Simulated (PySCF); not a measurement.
PySCF input (PW6B95/def2-TZVPD):

```python
from pyscf import gto, scf, dft

mol = gto.M(
    atom='''
    C    -0.00000000   -0.00000000   -1.28727137
    C     0.00000000    0.00000000    0.00000000
    C     0.00000000    0.00000000    1.28727137
    ''',
    basis='def2-tzvpd',
    charge=0,
    spin=0,
    verbose=4,
)

mf = dft.RKS(mol, xc='pw6b95').density_fit(auxbasis='def2-universal-jkfit')
mf.grids.level = 3
mf.conv_tol = 1e-9
mf.max_cycle = 100
mf.max_memory = 1500
mf.kernel()
if not mf.converged:
    mf = mf.newton()
    mf.kernel(mf.make_rdm1())
mf.analyze()
```

Output:

```
PySCF version 2.14.0

[INPUT] verbose = 4
[INPUT] num. atoms = 3
[INPUT] num. electrons = 18
[INPUT] charge = 0
[INPUT] spin (= nelec alpha-beta = 2S) = 0
[INPUT] symmetry False subgroup None
[INPUT] Mole.unit = angstrom
[INPUT] Symbol           X                Y                Z      unit          X                Y                Z       unit  Magmom
[INPUT]  1 C      0.000000000000   0.000000000000  -1.287271370000 AA    0.000000000000   0.000000000000  -2.432590337294 Bohr   0.0
[INPUT]  2 C      0.000000000000   0.000000000000   0.000000000000 AA    0.000000000000   0.000000000000   0.000000000000 Bohr   0.0
[INPUT]  3 C      0.000000000000   0.000000000000   1.287271370000 AA    0.000000000000   0.000000000000   2.432590337294 Bohr   0.0

nuclear repulsion = 36.9975982475241
number of shells = 39
number of NR pGTOs = 156
number of NR cGTOs = 111
basis = def2-tzvpd
ecp = {}

******** <class 'pyscf.df.df_jk.DFRKS'> ********
method = DFRKS
initial guess = minao
damping factor = 0
level_shift factor = 0
DIIS = <class 'pyscf.scf.diis.CDIIS'>
diis_start_cycle = 1
diis_space = 8
diis_damp = 0
SCF conv_tol = 1e-09
SCF conv_tol_grad = None
SCF max_cycles = 100
direct_scf = False
XC library pyscf.dft.libxc version 7.1.2
    S. Lehtola, C. Steigemann, M. J. T. Oliveira, and M. A. L. Marques,  SoftwareX 7, 1–5 (2018)
XC functionals = pw6b95
    Y. Zhao and D. G. Truhlar,  J. Phys. Chem. A 109, 5656 (2005)
radial grids:
    Treutler-Ahlrichs [JCP 102, 346 (1995); DOI:10.1063/1.469408] (M4) radial grids

becke partition: Becke, JCP 88, 2547 (1988); DOI:10.1063/1.454033
pruning grids: <function nwchem_prune>
grids dens level: 3
symmetrized grids: False
atomic radii adjust function: <function treutler_atomic_radii_adjust>
small_rho_cutoff = 0
Set gradient conv threshold to 3.16228e-05
Initial guess from minao.
tot grids = 42360
******** <class 'pyscf.df.df.DF'> ********
auxbasis = def2-universal-jkfit
init E= -114.490013360367
  HOMO = -0.302107599569741  LUMO = -0.16714069043834  gap/eV = 3.67264
cycle= 1 E= -114.218148753879  delta_E= 0.272  |g|= 0.285  |ddm|= 2.04
  HOMO = -0.363340367501607  LUMO = -0.172398213565599  gap/eV = 5.19580
cycle= 2 E= -114.209973010244  delta_E= 0.00818  |g|= 0.322  |ddm|= 1.27
  HOMO = -0.354708306127975  LUMO = -0.16382939629825  gap/eV = 5.19408
cycle= 3 E= -114.234474405125  delta_E= -0.0245  |g|= 0.0444  |ddm|= 0.33
  HOMO = -0.355407369068143  LUMO = -0.16079252166099  gap/eV = 5.29574
cycle= 4 E= -114.234969704913  delta_E= -0.000495  |g|= 0.00286  |ddm|= 0.102
  HOMO = -0.35631412486315  LUMO = -0.161706670495141  gap/eV = 5.29554
cycle= 5 E= -114.234971969656  delta_E= -2.26e-06  |g|= 0.000747  |ddm|= 0.00963
  HOMO = -0.356054801949057  LUMO = -0.161471272511726  gap/eV = 5.29489
cycle= 6 E= -114.234972131779  delta_E= -1.62e-07  |g|= 8.05e-05  |ddm|= 0.00271
  HOMO = -0.356079513685092  LUMO = -0.161493265211274  gap/eV = 5.29496
cycle= 7 E= -114.234972133668  delta_E= -1.89e-09  |g|= 9.91e-06  |ddm|= 0.000516
  HOMO = -0.356080121300931  LUMO = -0.161493645673518  gap/eV = 5.29497
cycle= 8 E= -114.23497213369  delta_E= -2.29e-11  |g|= 3.92e-07  |ddm|= 5.84e-05
  HOMO = -0.356080048272471  LUMO = -0.161493544547698  gap/eV = 5.29497
Extra cycle  E= -114.23497213369  delta_E= 3.13e-13  |g|= 3.84e-07  |ddm|= 2.69e-06
converged SCF energy = -114.23497213369
**** SCF Summaries ****
Total Energy =                        -114.234972133690150
Nuclear Repulsion Energy =              36.997598247524138
One-electron Energy =                 -225.096305768161869
Two-electron Energy =                   73.863735386947582
Two-electron Coulomb Energy =           90.030085431298829
DFT Exchange-Correlation Energy =      -16.166350044351240
HOMO-LUMO gap [eV] =                     5.294968467136968
**** MO energy ****
MO #1   energy= -10.4257584387726  occ= 2
MO #2   energy= -10.4257241259802  occ= 2
MO #3   energy= -10.3284608672884  occ= 2
MO #4   energy= -0.87363308397326  occ= 2
MO #5   energy= -0.750246925284092 occ= 2
MO #6   energy= -0.39531943029722  occ= 2
MO #7   energy= -0.39531943029721  occ= 2
MO #8   energy= -0.390102534705568 occ= 2
MO #9   energy= -0.356080048272471 occ= 2
MO #10  energy= -0.161493544547698 occ= 0
MO #11  energy= -0.161493544547694 occ= 0
MO #12  energy= 0.0139437127420834 occ= 0
MO #13  energy= 0.0630071912433464 occ= 0
MO #14  energy= 0.0746356724523217 occ= 0
MO #15  energy= 0.074635672452337  occ= 0
MO #16  energy= 0.0859949328662573 occ= 0
MO #17  energy= 0.14895886245757   occ= 0
MO #18  energy= 0.14895886245783   occ= 0
MO #19  energy= 0.158196323281763  occ= 0
MO #20  energy= 0.158196389142962  occ= 0
MO #21  energy= 0.177900489967774  occ= 0
MO #22  energy= 0.199237258820606  occ= 0
MO #23  energy= 0.19923725882063   occ= 0
MO #24  energy= 0.201222834610621  occ= 0
MO #25  energy= 0.250872342522817  occ= 0
MO #26  energy= 0.250872632290214  occ= 0
MO #27  energy= 0.254068570027789  occ= 0
MO #28  energy= 0.254068570027969  occ= 0
MO #29  energy= 0.280882476587635  occ= 0
MO #30  energy= 0.341935172345149  occ= 0
MO #31  energy= 0.36905730135977   occ= 0
MO #32  energy= 0.369059483202269  occ= 0
MO #33  energy= 0.381267633140391  occ= 0
MO #34  energy= 0.391648368602245  occ= 0
MO #35  energy= 0.391648368602403  occ= 0
MO #36  energy= 0.414512998764326  occ= 0
MO #37  energy= 0.446773409944395  occ= 0
MO #38  energy= 0.529751011582204  occ= 0
MO #39  energy= 0.529751011583364  occ= 0
MO #40  energy= 0.587199702392699  occ= 0
MO #41  energy= 0.587199702393461  occ= 0
MO #42  energy= 0.599430775927809  occ= 0
MO #43  energy= 0.706344554831244  occ= 0
MO #44  energy= 0.706344579236284  occ= 0
MO #45  energy= 0.723353408957197  occ= 0
MO #46  energy= 0.757832269553525  occ= 0
MO #47  energy= 0.837979395365961  occ= 0
MO #48  energy= 0.837979741989374  occ= 0
MO #49  energy= 0.849683290867723  occ= 0
MO #50  energy= 0.899535105547641  occ= 0
MO #51  energy= 0.899535105547949  occ= 0
MO #52  energy= 1.08760317465469   occ= 0
MO #53  energy= 1.08760345609805   occ= 0
MO #54  energy= 1.08990665590961   occ= 0
MO #55  energy= 1.08990665590963   occ= 0
MO #56  energy= 1.21014630845085   occ= 0
MO #57  energy= 1.33870241625461   occ= 0
MO #58  energy= 1.37838141772594   occ= 0
MO #59  energy= 1.37838141772596   occ= 0
MO #60  energy= 1.44729940612092   occ= 0
MO #61  energy= 1.49817849586989   occ= 0
MO #62  energy= 1.54181446929518   occ= 0
MO #63  energy= 1.54181446929557   occ= 0
MO #64  energy= 1.70402341065113   occ= 0
MO #65  energy= 1.79352150670651   occ= 0
MO #66  energy= 1.79352150670661   occ= 0
MO #67  energy= 1.79555698804978   occ= 0
MO #68  energy= 1.79555698805006   occ= 0
MO #69  energy= 1.92190558665204   occ= 0
MO #70  energy= 1.95296320858481   occ= 0
MO #71  energy= 2.35775697125098   occ= 0
MO #72  energy= 2.3577587351682    occ= 0
MO #73  energy= 2.40938597988362   occ= 0
MO #74  energy= 2.40938597988363   occ= 0
MO #75  energy= 2.4149374532293    occ= 0
MO #76  energy= 2.62356365959557   occ= 0
MO #77  energy= 2.62356365959558   occ= 0
MO #78  energy= 2.68004444860101   occ= 0
MO #79  energy= 2.68004444860111   occ= 0
MO #80  energy= 2.71761446793382   occ= 0
MO #81  energy= 2.79621874116038   occ= 0
MO #82  energy= 2.79622221040573   occ= 0
MO #83  energy= 2.85503947395757   occ= 0
MO #84  energy= 2.85503947395763   occ= 0
MO #85  energy= 2.90702913761774   occ= 0
MO #86  energy= 2.90702913761776   occ= 0
MO #87  energy= 3.01437250706022   occ= 0
MO #88  energy= 3.01437675489831   occ= 0
MO #89  energy= 3.11406003211651   occ= 0
MO #90  energy= 3.11406095607638   occ= 0
MO #91  energy= 3.15945843298309   occ= 0
MO #92  energy= 3.15946006126077   occ= 0
MO #93  energy= 3.23165495386586   occ= 0
MO #94  energy= 3.36323225623224   occ= 0
MO #95  energy= 3.36323225623227   occ= 0
MO #96  energy= 3.36653948099326   occ= 0
MO #97  energy= 3.38152763693026   occ= 0
MO #98  energy= 3.3815276369303    occ= 0
MO #99  energy= 3.81987481598755   occ= 0
MO #100 energy= 3.81987509482758   occ= 0
MO #101 energy= 3.87191235670629   occ= 0
MO #102 energy= 4.23977150541895   occ= 0
MO #103 energy= 4.32772470630232   occ= 0
MO #104 energy= 4.32772470630234   occ= 0
MO #105 energy= 4.91498158616019   occ= 0
MO #106 energy= 4.91498158616031   occ= 0
MO #107 energy= 4.97525555986218   occ= 0
MO #108 energy= 5.15461401831799   occ= 0
MO #109 energy= 21.9366450199948   occ= 0
MO #110 energy= 22.1892517535024   occ= 0
MO #111 energy= 23.5521081038106   occ= 0
 ** Mulliken pop on meta-lowdin orthogonal AOs  **
 ** Mulliken pop  **
pop of  0 C 1s            1.99994
pop of  0 C 2s            1.59367
pop of  0 C 3s            0.01311
pop of  0 C 4s            0.00124
pop of  0 C 5s            0.00046
pop of  0 C 6s            0.00007
pop of  0 C 2px           0.46664
pop of  0 C 2py           0.46664
pop of  0 C 2pz           1.34884
pop of  0 C 3px           0.00104
pop of  0 C 3py           0.00104
pop of  0 C 3pz           0.00360
pop of  0 C 4px           0.00006
pop of  0 C 4py           0.00006
pop of  0 C 4pz           0.00473
pop of  0 C 3dxy          0.00000
pop of  0 C 3dyz          0.00161
pop of  0 C 3dz^2         0.01001
pop of  0 C 3dxz          0.00161
pop of  0 C 3dx2-y2       0.00000
pop of  0 C 4dxy          0.00000
pop of  0 C 4dyz          0.00006
pop of  0 C 4dz^2         0.00068
pop of  0 C 4dxz          0.00006
pop of  0 C 4dx2-y2       0.00000
pop of  0 C 5dxy          0.00000
pop of  0 C 5dyz          0.00000
pop of  0 C 5dz^2         0.00096
pop of  0 C 5dxz          0.00000
pop of  0 C 5dx2-y2       0.00000
pop of  0 C 4f-3          0.00000
pop of  0 C 4f-2          0.00000
pop of  0 C 4f-1          0.00000
pop of  0 C 4f+0          0.00059
pop of  0 C 4f+1          0.00000
pop of  0 C 4f+2          0.00000
pop of  0 C 4f+3          0.00000
pop of  1 C 1s            1.99992
pop of  1 C 2s            0.92078
pop of  1 C 3s            0.01194
pop of  1 C 4s            0.00084
pop of  1 C 5s            0.00032
pop of  1 C 6s            0.00001
pop of  1 C 2px           1.05911
pop of  1 C 2py           1.05911
pop of  1 C 2pz           1.08836
pop of  1 C 3px           0.00024
pop of  1 C 3py           0.00024
pop of  1 C 3pz           0.01060
pop of  1 C 4px           0.00015
pop of  1 C 4py           0.00015
pop of  1 C 4pz           0.00074
pop of  1 C 3dxy          0.00000
pop of  1 C 3dyz          0.00000
pop of  1 C 3dz^2         0.00514
pop of  1 C 3dxz         -0.00000
pop of  1 C 3dx2-y2       0.00000
pop of  1 C 4dxy          0.00000
pop of  1 C 4dyz          0.00000
pop of  1 C 4dz^2         0.00002
pop of  1 C 4dxz         -0.00000
pop of  1 C 4dx2-y2       0.00000
pop of  1 C 5dxy          0.00000
pop of  1 C 5dyz          0.00000
pop of  1 C 5dz^2         0.00032
pop of  1 C 5dxz         -0.00000
pop of  1 C 5dx2-y2       0.00000
pop of  1 C 4f-3          0.00000
pop of  1 C 4f-2          0.00000
pop of  1 C 4f-1          0.00168
pop of  1 C 4f+0          0.00519
pop of  1 C 4f+1          0.00168
pop of  1 C 4f+2          0.00000
pop of  1 C 4f+3          0.00000
pop of  2 C 1s            1.99994
pop of  2 C 2s            1.59367
pop of  2 C 3s            0.01311
pop of  2 C 4s            0.00124
pop of  2 C 5s            0.00046
pop of  2 C 6s            0.00007
pop of  2 C 2px           0.46664
pop of  2 C 2py           0.46664
pop of  2 C 2pz           1.34884
pop of  2 C 3px           0.00104
pop of  2 C 3py           0.00104
pop of  2 C 3pz           0.00360
pop of  2 C 4px           0.00006
pop of  2 C 4py           0.00006
pop of  2 C 4pz           0.00473
pop of  2 C 3dxy          0.00000
pop of  2 C 3dyz          0.00161
pop of  2 C 3dz^2         0.01001
pop of  2 C 3dxz          0.00161
pop of  2 C 3dx2-y2       0.00000
pop of  2 C 4dxy          0.00000
pop of  2 C 4dyz          0.00006
pop of  2 C 4dz^2         0.00068
pop of  2 C 4dxz          0.00006
pop of  2 C 4dx2-y2       0.00000
pop of  2 C 5dxy          0.00000
pop of  2 C 5dyz          0.00000
pop of  2 C 5dz^2         0.00096
pop of  2 C 5dxz          0.00000
pop of  2 C 5dx2-y2       0.00000
pop of  2 C 4f-3          0.00000
pop of  2 C 4f-2          0.00000
pop of  2 C 4f-1          0.00000
pop of  2 C 4f+0          0.00059
pop of  2 C 4f+1          0.00000
pop of  2 C 4f+2          0.00000
pop of  2 C 4f+3          0.00000
 ** Mulliken atomic charges  **
charge of    0C =      0.08327
charge of    1C =     -0.16655
charge of    2C =      0.08327
Dipole moment(X, Y, Z, Debye):  0.00000,  0.00000, -0.00000
```
